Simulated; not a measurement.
Species: Ta II. Configuration: [Xe] 4f14 5d3 6s1.

All-electron calculation, scalar-relativistic Kohn-Sham, BLYP, spin-polarised, spherical densities, finite nucleus; open shells are filled with parallel spins first (spin-orbit coupling, left out, can overturn this in heavy ions); Fermi nuclear charge, rms radius 5.3507 fm. Program: a radial shooting solver on a logarithmic mesh with Libxc functionals.

Energy parts (eV):
part                       energy
total                  -424578.63
kinetic                 466352.78
electron-nucleus      -1047927.89
Hartree                 165592.00
exchange-correlation     -8595.52

Orbitals (lengths in bohr, moments of r in powers of bohr):
| orbital | occ. | eigenvalue (eV) | <r> |
|---|---|---|---|
| 1s up | 1 | -67360.54 | 0.01867 |
| 1s down | 1 | -67360.53 | 0.01867 |
| 2s up | 1 | -11579.72 | 0.07896 |
| 2s down | 1 | -11579.61 | 0.07896 |
| 2p up | 3 | -10151.39 | 0.07056 |
| 2p down | 3 | -10151.29 | 0.07056 |
| 3s up | 1 | -2657.737 | 0.2048 |
| 3s down | 1 | -2657.706 | 0.2048 |
| 3p up | 3 | -2232.749 | 0.2049 |
| 3p down | 3 | -2232.712 | 0.2049 |
| 3d up | 5 | -1736.083 | 0.1856 |
| 3d down | 5 | -1736.010 | 0.1856 |
| 4s up | 1 | -547.0435 | 0.4588 |
| 4s down | 1 | -546.9404 | 0.4588 |
| 4p up | 3 | -407.5798 | 0.4877 |
| 4p down | 3 | -407.4813 | 0.4877 |
| 4d up | 5 | -228.9131 | 0.5232 |
| 4d down | 5 | -228.7927 | 0.5230 |
| 5s up | 1 | -80.2721 | 1.103 |
| 5s down | 1 | -79.1903 | 1.097 |
| 5p up | 3 | -46.8739 | 1.299 |
| 5p down | 3 | -45.4271 | 1.290 |
| 4f up | 7 | -31.5621 | 0.6419 |
| 4f down | 7 | -31.2765 | 0.6374 |
| 6s up | 1 | -12.1594 | 3.017 |
| 5d up | 3 | -11.0484 | 2.097 |
| 5d down | 0 | -9.1556 | 2.127 |

The highest occupied level is 5d up at -11.048 eV. Summed over all electrons, <r^2> = 53.54 bohr^2, which gives a Langevin (diamagnetic) susceptibility term of -42.4 x 10^-6 cm^3/mol. For comparison, the ionisation energy in NIST's Atomic Spectra Database is 16.2 eV (semi-empirical). In exact Kohn-Sham theory the highest level is minus the ionisation energy, but local and semilocal functionals leave it too shallow, through self-interaction and a potential that decays too fast; potentials with the right tail come closer. The density falls to 0.001 e/bohr^3 at r = 4.35 bohr. The spin density at the nucleus is 74.16 e/bohr^3 (1s 0.21, 2s -0.63, 3s 0.20, 4s 0.74, 5s -10.64, 6s 84.27). Spin moment in Bohr magnetons: 4. The electron density at the nucleus is 1.395e+06 e/bohr^3 (large components only).

Run time: the run behind this took 0.32 s (wall time) on one thread (processor not recorded).
